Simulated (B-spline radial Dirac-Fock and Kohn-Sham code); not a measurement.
## Form factor and incoherent scattering function of Mt⁹⁸⁺

System: Mt⁹⁸⁺, configuration 1s2 2s2 2p6 3s1 (predicted ground configuration).

These are calculated numbers from a radial B-spline solver; the model is relativistic Hartree-Fock (Dirac-Fock) wave functions, averaged over the configuration. f₀ is the Fourier transform of the spherical electron density, S the Waller-Hartree incoherent function, and s = sin θ/λ.

```
s (Å⁻¹)      f₀      S
      0  11.000  0.000
   0.09  10.998  0.003
   0.11  10.997  0.004
   0.14  10.996  0.007
   0.17  10.994  0.010
    0.2  10.991  0.013
   0.25  10.986  0.021
    0.3  10.980  0.030
   0.37  10.970  0.046
   0.44  10.957  0.064
   0.54  10.936  0.096
   0.66  10.904  0.143
    0.8  10.860  0.208
   0.97  10.796  0.300
   1.18  10.701  0.434
   1.43  10.567  0.617
   1.74  10.372  0.872
   2.12  10.097  1.212
   2.58   9.721  1.643
   3.13   9.231  2.160
   3.81   8.593  2.783
   4.63   7.823  3.502
   5.63   6.928  4.337
```

f₀ starts at the number of electrons, 11. The sum of ⟨r²⟩ over the electrons is 0.03014 bohr².
